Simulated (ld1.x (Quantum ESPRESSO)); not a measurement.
## BLYP ultrasoft dataset for Mn (Z = 25), scalar-relativistic all-electron reference.

* Element: Mn (Z = 25)
* Generator: ld1.x (Quantum ESPRESSO) 7.5
* Type: ultrasoft
* Functional: BLYP
* Relativity: scalar-relativistic
* Frozen core: [Ar]
* Valence charge: 7
* Reference configuration: 3d5 4s2 4p0
* Partial waves: 4s (bound): rcut 1.40, rcutus 1.80 bohr; 4s channel at 1.85 Ry: rcut 1.40, rcutus 1.80 bohr; 4p (bound, empty): rcut 2.75, rcutus 3.85 bohr; 4p channel at 4.2 Ry: rcut 2.75, rcutus 3.85 bohr; 3d (bound): rcut 1.55, rcutus 1.85 bohr; 3d channel at 1 Ry: rcut 1.55, rcutus 1.85 bohr
* Local potential: all-electron potential smoothed inside 2.55 bohr (lloc = -1)
* Core correction: Bessel-smoothed model core, default radius (core density twice the valence density)
* Augmentation charge: built from norm-conserving waves at rcut, not smoothed further

(1) Does this generation succeed?

## Answers

(1) No. ld1.x (Quantum ESPRESSO) 7.5 stopped with "run_pseudo: Errors in PS-KS equation": the pseudo-atom solver did not find the valence states with the expected number of nodes, which is the usual sign of a ghost state. Before that it printed "Warning: n=1, l=0 expected 0 nodes, found 1".

The calculation behind this lasted 0.71 s of wall time on one thread (processor not recorded).
